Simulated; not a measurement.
The numbers below are computed, except where a source is named.
Species: the protactinium ion Pa4+. Configuration: [Rn] 5f1. Level of theory: Dirac Kohn-Sham, LDA (Slater exchange, VWN5 correlation), spin-unpolarised, spherical densities, finite nucleus; open shells fill j = l - 1/2 first; Fermi nuclear charge, rms radius 5.6995 fm (a radial shooting solver on a logarithmic mesh with Libxc functionals).

Spin-orbit splittings of the eigenvalues, e(l+1/2) - e(l-1/2), with zeta = 2 splitting/(2l+1) and mean radii in bohr:

[
 {"shell": "2p", "occ.": "6", "splitting (eV)": "3621", "zeta (eV)": "2414", "<r> j=l-1/2": "0.04662", "<r> j=l+1/2": "0.05671"},
 {"shell": "3p", "occ.": "6", "splitting (eV)": "831.7", "zeta (eV)": "554.5", "<r> j=l-1/2": "0.1407", "<r> j=l+1/2": "0.1589"},
 {"shell": "3d", "occ.": "10", "splitting (eV)": "169.9", "zeta (eV)": "67.96", "<r> j=l-1/2": "0.1370", "<r> j=l+1/2": "0.1424"},
 {"shell": "4p", "occ.": "6", "splitting (eV)": "215.9", "zeta (eV)": "143.9", "<r> j=l-1/2": "0.3243", "<r> j=l+1/2": "0.3608"},
 {"shell": "4d", "occ.": "10", "splitting (eV)": "39.85", "zeta (eV)": "15.94", "<r> j=l-1/2": "0.3580", "<r> j=l+1/2": "0.3690"},
 {"shell": "4f", "occ.": "14", "splitting (eV)": "10.28", "zeta (eV)": "2.936", "<r> j=l-1/2": "0.3596", "<r> j=l+1/2": "0.3651"},
 {"shell": "5p", "occ.": "6", "splitting (eV)": "50.69", "zeta (eV)": "33.80", "<r> j=l-1/2": "0.7105", "<r> j=l+1/2": "0.7898"},
 {"shell": "5d", "occ.": "10", "splitting (eV)": "7.516", "zeta (eV)": "3.006", "<r> j=l-1/2": "0.8879", "<r> j=l+1/2": "0.9159"},
 {"shell": "5f", "occ.": "1", "splitting (eV)": "0.8544", "zeta (eV)": "0.2441", "<r> j=l-1/2": "1.376", "<r> j=l+1/2": "1.403"},
 {"shell": "6p", "occ.": "6", "splitting (eV)": "9.237", "zeta (eV)": "6.158", "<r> j=l-1/2": "1.631", "<r> j=l+1/2": "1.823"},
 {"shell": "6d", "occ.": "0", "splitting (eV)": "0.9950", "zeta (eV)": "0.3980", "<r> j=l-1/2": "2.346", "<r> j=l+1/2": "2.411"},
 {"shell": "6f", "occ.": "0", "splitting (eV)": "0.1180", "zeta (eV)": "0.03370", "<r> j=l-1/2": "4.079", "<r> j=l+1/2": "4.117"},
 {"shell": "7p", "occ.": "0", "splitting (eV)": "2.327", "zeta (eV)": "1.552", "<r> j=l-1/2": "3.438", "<r> j=l+1/2": "3.748"}
]

Timing: the calculation behind this took 0.27 s on one thread (processor not recorded).
